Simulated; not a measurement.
B(Cl)2(Et) (C2H5BCl2), SMILES CCB(Cl)Cl.

Coordinates come from a B3LYP-D3(BJ)/def2-SVP optimisation. The values are those of a single conformer.

Two levels are set side by side: PBE/def2-SVPD and PBE0/def2-SVPD. Energy differences of separate SCF runs at the same geometry; the states with an electron removed or added have multiplicity 2 and 2. Differences are taken from unrounded values.

```csv
quantity,PBE0
vertical ionisation energy (eV),11.01
vertical singlet–triplet gap (eV),5.57
```

What does PBE give, and how far is it from PBE0? (The exact figures need the calculation; the answer reports its results.)


```
quantity                             PBE  PBE minus PBE0
---------------------------------  -----  --------------
vertical ionisation energy (eV)    10.50           -0.51
vertical singlet–triplet gap (eV)   5.18           -0.39
```
